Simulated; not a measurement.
The numbers below are computed, except where a source is named.
Isoelectronic series with 30 electrons, each ion in its NIST ground configuration. Level of theory: scalar-relativistic Kohn-Sham, SCAN, spin-polarised, spherical densities, finite nucleus; meta-GGA in the generalised Kohn-Sham scheme; Fermi nuclear charge, rms radius of each element as measured or else 0.836 A^(1/3) + 0.57 fm (a radial shooting solver on a logarithmic mesh with Libxc functionals). Total energies (hartree) and mean radii <r> (bohr):

Rn56+: configuration [Ar] 3d10 4s2; E (hartree) -21033.5154; 4s 0.3156; 3d 0.1460; 3p 0.1618
Ac59+: configuration [Ar] 3d10 4s2; E (hartree) -22799.6759; 4s 0.3000; 3d 0.1398; 3p 0.1548
U62+: configuration [Ar] 3d10 4s2; E (hartree) -24659.1652; 4s 0.2856; 3d 0.1341; 3p 0.1482
Am65+: configuration [Ar] 3d10 4s2; E (hartree) -26617.9907; 4s 0.2721; 3d 0.1288; 3p 0.1421
Cf68+: configuration [Ar] 3d10 4s2; E (hartree) -28681.9822; 4s 0.2595; 3d 0.1239; 3p 0.1365
Md71+: configuration [Ar] 3d10 4s2; E (hartree) -30855.9286; 4s 0.2477; 3d 0.1193; 3p 0.1312
Rf74+: configuration [Ar] 3d10 4s2; E (hartree) -33147.4485; 4s 0.2365; 3d 0.1150; 3p 0.1262
Bh77+: configuration [Ar] 3d10 4s2; E (hartree) -35565.5816; 4s 0.2260; 3d 0.1110; 3p 0.1215
Ds80+: configuration [Ar] 3d10 4s2; E (hartree) -38118.1234; 4s 0.2160; 3d 0.1073; 3p 0.1171

Run times: 9 timed runs behind this took 0.28 to 2 s of wall time each (median 0.37 s), on one thread (processor not recorded).
